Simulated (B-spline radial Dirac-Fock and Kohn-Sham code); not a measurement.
## Pa⁵⁺: non-radiative channels of the 4p3/2 vacancy

System: Pa⁵⁺, configuration [Xe] 4f14 5d10 6s2 6p6.

These are calculated numbers from an atomic code on a B-spline grid; the model is independent-particle radiative and Coulomb Auger rates from relativistic LDA hole-state orbitals, with Dirac-Fock energies. Kinetic energies are configuration averages from the vacuum level; the two-hole energies are estimated from single-hole states.

```
transition  kinetic energy (eV)  width (meV)  share (%)
   N3-N5O3                12.40         1400       17.3
   N3-N4O4                73.73          179        2.2
   N3-N4O5                81.29          277        3.4
   N3-N5O4                113.3         1210       14.9
   N3-N5O5                121.7         1460       18.1
   N3-N5P1                177.7          242        3.0
   N3-N5P2                201.2          229        2.8
   N3-N5P3                212.7          248        3.1
   N3-N6O1                238.3         84.4        1.0
   N3-N7O1                248.3          196        2.4
   N3-N7O2                314.0          160        2.0
   N3-N6O3                356.4          518        6.4
   N3-N7O3                366.4          630        7.8
   N3-N7O5                475.6          108        1.3
   N3-N7P3                566.8         83.6        1.0
   N3-O3O5                640.4          110        1.4
```

Coster-Kronig rates are the weakest part of this model and often come out 1.5 to 2.5 times too large. The listed channels hold 88 % of the non-radiative rate. Summed by principal shells, of 8.08 eV in all: NNO 79.0 %, NNP 13.7 %, NOO 5.0 %, NOP 1.1 %, NNN 1.1 %.
